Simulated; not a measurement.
Reactions of CH3BClNOS (`NB(Cl)OC=S`).

Gas-phase electronic energies from the program, PBE0-D4/def2-TZVP geometries. CBS: MP2 limit from def2 TZ/QZ plus the TZ coupled-cluster correction, frozen cores. This one scheme is used for every species. Functionals use def2-TZVPP. For Br outer-core shells are correlated without core-valence functions, which leaves a few kJ/mol of doubt a bond. Scalar relativity is left out up to krypton. One conformer a species, not always the lowest.

```csv
reaction,CCSD(T)/CBS(def2) (kJ/mol)
`NB(Cl)OC=S` + `OC[SiH2]O` → `NB(Cl)CO` + `O[SiH2]OC=S`,-23
`NB(Cl)OC=S` + H₂S → `NB(S)Cl` + `OC=S`,?
`NB(Cl)OC=S` + `BO` → `BOB(N)Cl` + `OC=S`,8
`NB(Cl)OC=S` + `OC=S` → `S=COC=S` + `NB(O)Cl`,-1
`NB(Cl)OC=S` + `C[SiH](Cl)CF` → `NB(Cl)CF` + `C[SiH](Cl)OC=S`,-2
`NB(Cl)OC=S` + `CCS` → `CCSC=S` + `NB(O)Cl`,-45
`NB(Cl)OC=S` + H₂ → `NBCl` + `OC=S`,78
`NB(Cl)OC=S` + `CF` → `NB(Cl)CF` + `OC=S`,111
`NB(Cl)OC=S` + HBr → `NB(Cl)Br` + `OC=S`,?
`NB(Cl)OC=S` + `F[SiH]([SiH3])O[SiH3]` → `NB(Cl)O[SiH3]` + `F[SiH]([SiH3])OC=S`,?
```

Task: Fill in the missing values. (Estimate.)

Result: The calculation gave: `NB(Cl)OC=S` + H₂S → `NB(S)Cl` + `OC=S`: +46.6 kJ/mol; `NB(Cl)OC=S` + HBr → `NB(Cl)Br` + `OC=S`: +29.6 kJ/mol; `NB(Cl)OC=S` + `F[SiH]([SiH3])O[SiH3]` → `NB(Cl)O[SiH3]` + `F[SiH]([SiH3])OC=S`: +20.9 kJ/mol.

Largest T1 diagnostic: 0.018, for `S=COC=S`.

Wall-clock times of runs on species here (2 to 12 atoms): PBE0-D4/def2-TZVPP single point (24 runs), 0.05 to 5 s each; PBE0-D4/def2-TZVP vibrational analysis (20 runs), 0.15 s to 4.2 min each. They ran on 2 to 4 threads of various AMD EPYC, Arm Neoverse and Intel Xeon processors (where recorded). Some hosts were shared with other jobs. The program was a development build.
